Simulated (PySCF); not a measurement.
F4Se. Atoms are numbered in the order given.

```xyz
5

Se     0.0000     0.0000     0.3264
F      1.1538     1.1538    -0.3083
F      1.1538    -1.1538    -0.3083
F     -1.1538    -1.1538    -0.3083
F     -1.1538     1.1538    -0.3083
```
Charge 0, spin multiplicity 1.

Geometry optimised at PBE0-D3(BJ)/def2-SVP. The geometry has at least one imaginary mode, so it is a saddle point at that level. The isomer is the one that the SMILES or the coordinates give; other isomers of the formula were not compared.

Method: PBE/def2-TZVP run with PySCF.

ESP charges are fitted to the potential on shells at 1.4 to 2.0 van der Waals radii. Atomic charges (e):

```tsv
atom	Mulliken	Löwdin	ESP fit	meta-Löwdin	IAO
Se1	0.97	0.63	___	1.72	1.83
F2	-0.24	-0.16	___	-0.43	-0.46
F3	-0.24	-0.16	___	-0.43	-0.46
F4	-0.24	-0.16	___	-0.43	-0.46
F5	-0.24	-0.16	___	-0.43	-0.46
```

**Question.** Fill in the missing entries. (Estimate from the structure and the level; the computed values follow.)

**Answer.** 
- Se1, ESP fit: 0.70
- F2, ESP fit: -0.18
- F3, ESP fit: -0.18
- F4, ESP fit: -0.18
- F5, ESP fit: -0.18

**Question.** Give the Mayer and Wiberg (Löwdin basis) orders of the bonds. (The exact figures need the calculation; the answer reports its results.)

**Answer.** 
```tsv
bond	Mayer	Wiberg
Se1–F2	1.00	1.47
Se1–F3	1.00	1.47
Se1–F4	1.00	1.47
Se1–F5	1.00	1.47
```
